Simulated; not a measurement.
A set of 12 reactions (redistribution), with CCSD(T)/CBS values in kJ/mol:

```csv
reaction,ΔE
`[Br][SnH3]` + `C[S][Hf]([OH])([F])[Cl]` → `C[S][SnH3]` + `[OH][Hf]([F])([Cl])[Br]`,-30.1
`[OH][Ga]([OH])[SH]` + `C[N](C)[In]([Cl])[Cl]` → `C[N](C)[Ga]([OH])[SH]` + `[OH][In]([Cl])[Cl]`,11.6
`[SnH3][C]1=CO1` + `[NH2][GeH3]` → `[NH2][SnH3]` + `[GeH3][C]1=CO1`,9.8
`C[C@H]1[AlH][Si@@H]1C` + `[SiH3][N]1[CH2][AlH]1` → `C[C@@H]1[AlH][Si@H]1[SiH3]` + `C[N]1[CH2][AlH]1`,113.9
`OB(O)O[Si](Cl)(Cl)Cl` + `C[SiH2]N[SiH2]Cl` → `Cl[SiH2]N[Si](Cl)(Cl)Cl` + `C[SiH2]OB(O)O`,-3.9
`N[SiH2]N[SiH2]Cl` + `C[SiH2]B(O)Cl` → `N[SiH2]B(O)Cl` + `C[SiH2]N[SiH2]Cl`,15.0
`N[SiH]([SiH3])BF` + `C[O][GeH2][SH]` → `CO[SiH](N)[SiH3]` + `F[BH][GeH2][SH]`,-82.6
`C=[C](O)[Al]([F])[F]` + `FC(F)(F)COBCl` → `[F][Al]([F])[O]CC(F)(F)F` + `C=C(O)BCl`,-31.8
GeH₄ + `B[SiH](N)Cl` → `N[SiH](Cl)[GeH3]` + BH₃,-36.7
`[NH2][In]([F])[SH]` + `[F][Zr]([SH])([SH])[SH]` → `[NH2][In]([F])[F]` + `[SH][Zr]([SH])([SH])[SH]`,117.0
`[OH][SnH]([OH])[Br]` + `FBBr` → `[OH][SnH2][OH]` + `FB(Br)Br`,50.6
`FC[SiH2][ZnH]` + `[BH2][Zn][SiH3]` → `[BH2][Zn][SiH2][ZnH]` + `FC[SiH3]`,-13.8
```

Program: an electronic-structure code. Geometries: PBE0-D4/def2-TZVP. ΔE: electronic, gas phase. CBS: MP2 limit from def2 TZ/QZ plus the TZ coupled-cluster correction, frozen cores. This one scheme is used for every species. Functionals use def2-TZVPP. B3LYP here is the variant with VWN-RPA as its local correlation; programs differ in this. Elements past krypton have def2 core potentials. For Br, Ga, Ge, Hf, In, Sn, Zr outer-core shells are correlated without core-valence functions, which leaves a few kJ/mol of doubt a bond. Scalar relativity is left out up to krypton. One conformer a species, not always the lowest. Close contacts that the SMILES don't draw, and that count in the energies: F···Al 2.03 Å in `[F][Al]([F])[O]CC(F)(F)F`; Cl···B 2.18 Å in `B[SiH](N)Cl`.

Give the mean, mean absolute and largest difference (level minus CCSD(T)/CBS, kJ/mol) for: r2SCAN-D4, B3LYP-D4, ωB97X-V, ωB97M-V, B2PLYP, r2SCAN, PBE0, B3LYP, MP2/def2-TZVPP, SCS-MP2/def2-TZVPP, CCSD(T)/def2-TZVPP, MP2/def2-QZVPP, HF/CBS(def2), MP2/CBS(def2). (Estimate.)

The calculation gave: 
```csv
level,mean,mean absolute,largest
r2SCAN-D4,1.4,4.3,16.7
B3LYP-D4,1.1,3.1,7.6
ωB97X-V,1.7,3.6,11.3
ωB97M-V,2.1,3.5,10.4
B2PLYP,1.6,2.2,6.7
r2SCAN,1.6,4.5,17.4
PBE0,1.8,6.1,17.2
B3LYP,2.8,4.3,12.4
MP2/def2-TZVPP,-1.2,3.7,-9.2
SCS-MP2/def2-TZVPP,-0.6,3.2,-7.8
CCSD(T)/def2-TZVPP,0.2,2.5,-8.9
MP2/def2-QZVPP,-1.3,3.4,-10.2
HF/CBS(def2),2.8,8.8,-33.5
MP2/CBS(def2),-1.4,3.4,-11.0
```

The largest T1 diagnostic in the set is 0.026, for `[SnH3][C]1=CO1` (customary mark 0.02).

CCSD(T)/CBS is a level of theory with its own doubt, and the functionals carry their triple-zeta basis error, so these figures describe this set and don't rank the functionals.

Wall times of runs on species here (4 to 14 atoms): PBE0-D4/def2-TZVPP single point (47 runs), 0.45 to 13 s each on 2 to 4 threads, plus one NVIDIA H100 GPU for 11 of the runs; wB97X-V/def2-TZVPP single point (47 runs), 1.3 to 16 s each on 2 to 4 threads, plus one NVIDIA H100 GPU for 11 of the runs; CCSD(T)/def2-QZVPP single point (5 runs), 4.6 to 33 s each on 2 threads, plus one NVIDIA H100 GPU for 3 of the runs; PBE0-D4/def2-TZVP vibrational analysis (28 runs), 3.5 s to 4.1 min each on 2 to 4 threads, plus one NVIDIA H100 GPU for 4 of the runs. They ran on various AMD EPYC, Arm Neoverse and Intel Xeon processors (where recorded). Some hosts and some GPUs were shared with other jobs. The program was a development build.
